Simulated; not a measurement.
Computed with an electronic-structure code on PBE0-D4/def2-TZVP structures; ΔE is electronic, products minus reactants. CCSD(T)/CBS is the MP2 limit (def2-TZVPP, def2-QZVPP) plus CCSD(T) − MP2 in def2-TZVPP, frozen cores. DFT in def2-TZVPP. For Br outer-core shells are correlated without core-valence functions, which leaves a few kJ/mol of doubt a bond. Scalar relativity is left out up to krypton. Each species was taken in one conformer, which may not be the lowest.

Reaction (redistribution): `C[SiH](O)Cl` + `N[SiH](Cl)Br` → `C[Si](N)(O)Cl` + `Cl[SiH2]Br`

```
        species  revPBE-D4 energy (Eh)
  `C[SiH](O)Cl`             -866.05588
 `N[SiH](Cl)Br`            -3380.22217
`C[Si](N)(O)Cl`             -921.46951
   `Cl[SiH2]Br`            -3324.81069
```

Work out ΔE.

ΔE = (-921.46951) + (-3324.81069) − (-866.05588) − (-3380.22217) = -0.00215 Eh = -5.6 kJ/mol. CCSD(T)/CBS gives -5.7 kJ/mol.

Largest T1 diagnostic among the species: 0.010.

Leaving LDA and LC-ωPBE aside and taking each functional with its dispersion term where it has one, the values, not all of them listed here, spread over 1.6 kJ/mol, from r2SCAN0-D4 to PBE-D4.

Wall-clock times of runs on species here (5 to 11 atoms): revPBE-D4/def2-TZVPP single point (4 runs), 1.1 to 2.9 s each; PBE0-D4/def2-TZVP vibrational analysis (4 runs), 38 s to 2.9 min each. They ran on 2 to 4 threads of Arm Neoverse V1 (where recorded). Some hosts were shared, and the program was a development build.
